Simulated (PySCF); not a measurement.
PySCF input file for Ge(H)(Cl)2(vinyl) (C2H4Cl2Ge), SMILES C=[CH][GeH]([Cl])[Cl], PBE/def2-TZVP. The structure is a stationary point at r2SCAN-D4/def2-SVP. This is a generated structure with no PubChem entry under its InChIKey; it may be hypothetical. The values are those of a single conformer.

```python
import numpy as np
from pyscf import gto, scf, dft, lo
from pyscf.data import radii
from pyscf.prop.polarizability import rks as pol

mol = gto.M(
    atom='''
    Ge    0.12192569   -0.30769640   -0.38685032
    Cl    0.43632760    1.82960485   -0.47878288
    Cl    1.31105086   -1.09489094    1.23959227
    C    -1.73700177   -0.62828535   -0.00524711
    C    -2.63233575    0.35914671    0.11464297
    H     0.68176178   -0.91612748   -1.67411677
    H    -2.04054633   -1.67539079    0.12690104
    H    -3.68520534    0.15153977    0.33867078
    H    -2.34704055    1.41095841   -0.00237994
    ''',
    basis='def2-TZVP',
    charge=0,
    spin=0,
    max_memory=1600,
    verbose=4,
)
mf = dft.RKS(mol, xc='pbe').density_fit(auxbasis='def2-universal-jkfit')
mf.grids.level = 3
mf.conv_tol = 1e-10
mf.max_cycle = 100
mf.kernel()
mf.analyze()

# [left out here: the lines that compute and print the populations, bond orders and multipoles]
```

It prints:

```
PySCF version 2.14.0

[INPUT] verbose = 4
[INPUT] num. atoms = 9
[INPUT] num. electrons = 82
[INPUT] charge = 0
[INPUT] spin (= nelec alpha-beta = 2S) = 0
[INPUT] symmetry False subgroup None
[INPUT] Mole.unit = angstrom
[INPUT] Symbol           X                Y                Z      unit          X                Y                Z       unit  Magmom
[INPUT]  1 Ge     0.121925690000  -0.307696400000  -0.386850320000 AA    0.230406161649  -0.581461925515  -0.731041156000 Bohr   0.0
[INPUT]  2 Cl     0.436327600000   1.829604850000  -0.478782880000 AA    0.824539664589   3.457452082676  -0.904768516330 Bohr   0.0
[INPUT]  3 Cl     1.311050860000  -1.094890940000   1.239592270000 AA    2.477527060775  -2.069044012868   2.342489896428 Bohr   0.0
[INPUT]  4 C     -1.737001770000  -0.628285350000  -0.005247110000 AA   -3.282457623185  -1.187287239577  -0.009915600845 Bohr   0.0
[INPUT]  5 C     -2.632335750000   0.359146710000   0.114642970000 AA   -4.974393635402   0.678688920439   0.216643815407 Bohr   0.0
[INPUT]  6 H      0.681761780000  -0.916127480000  -1.674116770000 AA    1.288343046396  -1.731230032388  -3.163622195841 Bohr   0.0
[INPUT]  7 H     -2.040546330000  -1.675390790000   0.126901040000 AA   -3.856073708186  -3.166029744719   0.239808210522 Bohr   0.0
[INPUT]  8 H     -3.685205340000   0.151539770000   0.338670780000 AA   -6.964028805385   0.286368662280   0.639995020593 Bohr   0.0
[INPUT]  9 H     -2.347040550000   1.410958410000  -0.002379940000 AA   -4.435263842749   2.666324968052  -0.004497434793 Bohr   0.0

nuclear repulsion = 535.745139175966
number of shells = 80
number of NR pGTOs = 350
number of NR cGTOs = 208
basis = def2-TZVP
ecp = {}


[settings echo left out]
init E= -3074.97997888673
  HOMO = -0.315560562359141  LUMO = -0.11794199238674  gap/eV = 5.37748
cycle= 1 E= -3075.21203802862  delta_E= -0.232  |g|= 1.04  |ddm|= 2.47
  HOMO = -0.206825673491448  LUMO = -0.0674030686608351  gap/eV = 3.79388
[...]
MO #163 energy= 2.59424986943599   occ= 0
MO #164 energy= 2.6491782767724    occ= 0
MO #165 energy= 2.66672920193914   occ= 0
MO #166 energy= 2.69021655763546   occ= 0
MO #167 energy= 2.72075152572474   occ= 0
MO #168 energy= 2.767906769576     occ= 0
MO #169 energy= 2.7747528961862    occ= 0
MO #170 energy= 2.78210023300727   occ= 0
MO #171 energy= 2.83223358794914   occ= 0
MO #172 energy= 2.85614167090092   occ= 0
MO #173 energy= 2.90415938204001   occ= 0
MO #174 energy= 2.97444819774908   occ= 0
MO #175 energy= 3.0155188325674    occ= 0
MO #176 energy= 3.04344616846494   occ= 0
MO #177 energy= 3.05956892567246   occ= 0
MO #178 energy= 3.07931664303482   occ= 0
MO #179 energy= 3.10649729233879   occ= 0
MO #180 energy= 3.18518307923422   occ= 0
MO #181 energy= 3.26379175152096   occ= 0
MO #182 energy= 3.26621531556149   occ= 0
MO #183 energy= 3.34284383464674   occ= 0
MO #184 energy= 3.36476510362571   occ= 0
MO #185 energy= 3.50770435014503   occ= 0
MO #186 energy= 3.58769467196652   occ= 0
MO #187 energy= 3.61272205361139   occ= 0
MO #188 energy= 3.93341507667267   occ= 0
MO #189 energy= 4.03666359931357   occ= 0
MO #190 energy= 4.22419731282138   occ= 0
MO #191 energy= 4.25013975743229   occ= 0
MO #192 energy= 4.31536195694565   occ= 0
MO #193 energy= 4.42440324818096   occ= 0
MO #194 energy= 4.51309536124498   occ= 0
MO #195 energy= 4.58919758143904   occ= 0
MO #196 energy= 4.63762149539405   occ= 0
MO #197 energy= 4.7777447868902    occ= 0
MO #198 energy= 5.93323138484197   occ= 0
MO #199 energy= 10.5269491439935   occ= 0
MO #200 energy= 10.5382556102737   occ= 0
MO #201 energy= 10.5454999939575   occ= 0
MO #202 energy= 10.5614401812606   occ= 0
MO #203 energy= 10.8122643512856   occ= 0
MO #204 energy= 10.841287946344    occ= 0
MO #205 energy= 21.6733763887334   occ= 0
MO #206 energy= 22.2247433394959   occ= 0
MO #207 energy= 24.8501323075586   occ= 0
MO #208 energy= 24.8878893425572   occ= 0
 ** Mulliken pop on meta-lowdin orthogonal AOs  **
 ** Mulliken pop  **
pop of  0 Ge 1s           1.99998
pop of  0 Ge 2s           1.99965
pop of  0 Ge 3s           1.99891
pop of  0 Ge 4s           1.14562
pop of  0 Ge 5s           0.00672
pop of  0 Ge 6s           0.00114
pop of  0 Ge 2px          1.99995
pop of  0 Ge 2py          1.99995
pop of  0 Ge 2pz          1.99995
pop of  0 Ge 3px          1.99978
pop of  0 Ge 3py          1.99977
pop of  0 Ge 3pz          1.99980
pop of  0 Ge 4px          0.72003
pop of  0 Ge 4py          0.58866
pop of  0 Ge 4pz          0.74142
pop of  0 Ge 5px          0.01087
pop of  0 Ge 5py          0.01308
pop of  0 Ge 5pz          0.01205
pop of  0 Ge 6px          0.00022
pop of  0 Ge 6py          0.00029
pop of  0 Ge 6pz          0.00029
pop of  0 Ge 3dxy         1.99905
pop of  0 Ge 3dyz         1.99902
pop of  0 Ge 3dz^2        1.99894
pop of  0 Ge 3dxz         1.99887
pop of  0 Ge 3dx2-y2      1.99882
pop of  0 Ge 4dxy         0.00372
pop of  0 Ge 4dyz         0.00529
pop of  0 Ge 4dz^2        0.00458
pop of  0 Ge 4dxz         0.00393
pop of  0 Ge 4dx2-y2      0.00425
pop of  0 Ge 5dxy         0.00198
pop of  0 Ge 5dyz         0.00252
pop of  0 Ge 5dz^2        0.00173
pop of  0 Ge 5dxz         0.00126
pop of  0 Ge 5dx2-y2      0.00106
pop of  0 Ge 6dxy         0.00085
pop of  0 Ge 6dyz         0.00036
pop of  0 Ge 6dz^2        0.00034
pop of  0 Ge 6dxz         0.00049
pop of  0 Ge 6dx2-y2      0.00070
pop of  0 Ge 4f-3         0.00089
pop of  0 Ge 4f-2         0.00026
pop of  0 Ge 4f-1         0.00098
pop of  0 Ge 4f+0         0.00064
pop of  0 Ge 4f+1         0.00088
pop of  0 Ge 4f+2         0.00087
pop of  0 Ge 4f+3         0.00087
pop of  1 Cl 1s           1.99999
pop of  1 Cl 2s           1.99963
pop of  1 Cl 3s           1.88330
pop of  1 Cl 4s           0.00143
pop of  1 Cl 5s           0.00021
pop of  1 Cl 2px          1.99989
pop of  1 Cl 2py          1.99987
pop of  1 Cl 2pz          1.99989
pop of  1 Cl 3px          1.92594
pop of  1 Cl 3py          1.52040
pop of  1 Cl 3pz          1.93466
pop of  1 Cl 4px          0.00124
pop of  1 Cl 4py          0.00194
pop of  1 Cl 4pz          0.00129
pop of  1 Cl 5px          0.00014
pop of  1 Cl 5py          0.00026
pop of  1 Cl 5pz          0.00013
pop of  1 Cl 6px          0.00013
pop of  1 Cl 6py          0.00006
pop of  1 Cl 6pz          0.00013
pop of  1 Cl 3dxy         0.00323
pop of  1 Cl 3dyz         0.00287
pop of  1 Cl 3dz^2        0.00232
pop of  1 Cl 3dxz         0.00024
pop of  1 Cl 3dx2-y2      0.00618
pop of  1 Cl 4dxy         0.00026
pop of  1 Cl 4dyz         0.00026
pop of  1 Cl 4dz^2        0.00012
pop of  1 Cl 4dxz         0.00003
pop of  1 Cl 4dx2-y2      0.00025
pop of  1 Cl 4f-3         0.00034
pop of  1 Cl 4f-2         0.00002
pop of  1 Cl 4f-1         0.00023
pop of  1 Cl 4f+0         0.00010
pop of  1 Cl 4f+1         0.00002
pop of  1 Cl 4f+2         0.00015
pop of  1 Cl 4f+3         0.00025
pop of  2 Cl 1s           1.99999
pop of  2 Cl 2s           1.99963
pop of  2 Cl 3s           1.88480
pop of  2 Cl 4s           0.00155
pop of  2 Cl 5s           0.00021
pop of  2 Cl 2px          1.99989
pop of  2 Cl 2py          1.99989
pop of  2 Cl 2pz          1.99988
pop of  2 Cl 3px          1.81412
pop of  2 Cl 3py          1.86486
pop of  2 Cl 3pz          1.69973
pop of  2 Cl 4px          0.00154
pop of  2 Cl 4py          0.00127
pop of  2 Cl 4pz          0.00176
pop of  2 Cl 5px          0.00018
pop of  2 Cl 5py          0.00015
pop of  2 Cl 5pz          0.00022
pop of  2 Cl 6px          0.00011
pop of  2 Cl 6py          0.00011
pop of  2 Cl 6pz          0.00009
pop of  2 Cl 3dxy         0.00186
pop of  2 Cl 3dyz         0.00324
pop of  2 Cl 3dz^2        0.00317
pop of  2 Cl 3dxz         0.00512
pop of  2 Cl 3dx2-y2      0.00147
pop of  2 Cl 4dxy         0.00013
pop of  2 Cl 4dyz         0.00020
pop of  2 Cl 4dz^2        0.00023
pop of  2 Cl 4dxz         0.00025
pop of  2 Cl 4dx2-y2      0.00012
pop of  2 Cl 4f-3         0.00006
pop of  2 Cl 4f-2         0.00026
pop of  2 Cl 4f-1         0.00016
pop of  2 Cl 4f+0         0.00014
pop of  2 Cl 4f+1         0.00029
pop of  2 Cl 4f+2         0.00018
pop of  2 Cl 4f+3         0.00005
pop of  3 C 1s            1.99986
pop of  3 C 2s            1.06154
pop of  3 C 3s            0.00332
pop of  3 C 4s            0.00123
pop of  3 C 5s            0.00013
pop of  3 C 2px           1.10260
pop of  3 C 2py           1.10496
pop of  3 C 2pz           1.02149
pop of  3 C 3px           0.00344
pop of  3 C 3py           0.00325
pop of  3 C 3pz           0.00240
pop of  3 C 4px           0.00078
pop of  3 C 4py           0.00077
pop of  3 C 4pz           0.00046
pop of  3 C 3dxy          0.00117
pop of  3 C 3dyz          0.00045
pop of  3 C 3dz^2         0.00195
pop of  3 C 3dxz          0.00054
pop of  3 C 3dx2-y2       0.00086
pop of  3 C 4dxy          0.00028
pop of  3 C 4dyz          0.00007
pop of  3 C 4dz^2         0.00016
pop of  3 C 4dxz          0.00022
pop of  3 C 4dx2-y2       0.00049
pop of  3 C 4f-3          0.00039
pop of  3 C 4f-2          0.00006
pop of  3 C 4f-1          0.00046
pop of  3 C 4f+0          0.00030
pop of  3 C 4f+1          0.00037
pop of  3 C 4f+2          0.00010
pop of  3 C 4f+3          0.00067
pop of  4 C 1s            1.99985
pop of  4 C 2s            1.03595
pop of  4 C 3s            0.00367
pop of  4 C 4s            0.00065
pop of  4 C 5s            0.00006
pop of  4 C 2px           1.09489
pop of  4 C 2py           1.10570
pop of  4 C 2pz           0.94240
pop of  4 C 3px           0.00415
pop of  4 C 3py           0.00484
pop of  4 C 3pz           0.00157
pop of  4 C 4px           0.00083
pop of  4 C 4py           0.00055
pop of  4 C 4pz           0.00056
pop of  4 C 3dxy          0.00194
pop of  4 C 3dyz          0.00033
pop of  4 C 3dz^2         0.00182
pop of  4 C 3dxz          0.00049
pop of  4 C 3dx2-y2       0.00074
pop of  4 C 4dxy          0.00005
pop of  4 C 4dyz          0.00005
pop of  4 C 4dz^2         0.00005
pop of  4 C 4dxz          0.00006
pop of  4 C 4dx2-y2       0.00050
pop of  4 C 4f-3          0.00043
pop of  4 C 4f-2          0.00005
pop of  4 C 4f-1          0.00042
pop of  4 C 4f+0          0.00023
pop of  4 C 4f+1          0.00035
pop of  4 C 4f+2          0.00011
pop of  4 C 4f+3          0.00067
pop of  5 H 1s            1.03187
pop of  5 H 2s            0.00541
pop of  5 H 3s            0.00092
pop of  5 H 2px           0.00053
pop of  5 H 2py           0.00048
pop of  5 H 2pz           0.00177
pop of  6 H 1s            0.85297
pop of  6 H 2s            0.00494
pop of  6 H 3s            0.00276
pop of  6 H 2px           0.00013
pop of  6 H 2py           0.00059
pop of  6 H 2pz           0.00019
pop of  7 H 1s            0.85792
pop of  7 H 2s            0.00524
pop of  7 H 3s            0.00279
pop of  7 H 2px           0.00066
pop of  7 H 2py           0.00008
pop of  7 H 2pz           0.00020
pop of  8 H 1s            0.85715
pop of  8 H 2s            0.00518
pop of  8 H 3s            0.00292
pop of  8 H 2px           0.00012
pop of  8 H 2py           0.00072
pop of  8 H 2pz           0.00018
 [note: PySCF takes these on meta-Lowdin orbitals]
 ** Mulliken atomic charges  **
charge of    0Ge =      0.72876
charge of    1Cl =     -0.28741
charge of    2Cl =     -0.28691
charge of    3C =     -0.31476
charge of    4C =     -0.20396
charge of    5H =     -0.04099
charge of    6H =      0.13842
charge of    7H =      0.13311
charge of    8H =      0.13374
Dipole moment(X, Y, Z, Debye): -2.25422, -0.95367, -0.96935
Mulliken charges [ 0.5321 -0.2786 -0.2839 -0.1978 -0.2083  0.0381  0.1309  0.1306  0.1369] spin [0. 0. 0. 0. 0. 0. 0. 0. 0.]
lowdin charges [-0.0352  0.1188  0.1108 -0.3632 -0.1921 -0.0389  0.1454  0.128   0.1263] spin [0. 0. 0. 0. 0. 0. 0. 0. 0.]
meta_lowdin charges [ 0.7288 -0.2874 -0.2869 -0.3148 -0.204  -0.041   0.1384  0.1331  0.1337] spin [0. 0. 0. 0. 0. 0. 0. 0. 0.]
IAO charges [ 0.8211 -0.2947 -0.2951 -0.3964 -0.2595 -0.0686  0.1683  0.1634  0.1615] spin [0. 0. 0. 0. 0. 0. 0. 0. 0.]
bond order Ge1-Cl2: Mayer 1.039, Wiberg (Lowdin) 1.660
bond order Ge1-Cl3: Mayer 1.035, Wiberg (Lowdin) 1.677
bond order Ge1-C4: Mayer 0.900, Wiberg (Lowdin) 1.124
bond order Ge1-C5: Mayer 0.059, Wiberg (Lowdin) 0.258
bond order C4-C5: Mayer 1.921, Wiberg (Lowdin) 2.234
bond order Ge1-H6: Mayer 0.884, Wiberg (Lowdin) 0.910
bond order C4-H7: Mayer 0.925, Wiberg (Lowdin) 0.840
bond order C5-H7: Mayer 0.009, Wiberg (Lowdin) 0.114
bond order C4-H8: Mayer 0.012, Wiberg (Lowdin) 0.119
bond order C5-H8: Mayer 0.940, Wiberg (Lowdin) 0.885
bond order C4-H9: Mayer 0.009, Wiberg (Lowdin) 0.115
bond order C5-H9: Mayer 0.934, Wiberg (Lowdin) 0.882
dipole / D [-2.2542 -0.9537 -0.9693] traceless quadrupole (Buckingham) / D A [[ 4.2175  0.6273 -2.3847]
 [ 0.6273 -1.0679  2.4594]
 [-2.3847  2.4594 -3.1496]]
ESP charges [ 0.1522 -0.1273 -0.139  -0.0819 -0.3583  0.0475  0.1469  0.1734  0.1866]
Isotropic polarizability 77.8078294552
Polarizability anisotropy 22.9107640902
```

Self-consistency was reached.

Cost: about 93 core-seconds on shared cores (a rough figure).
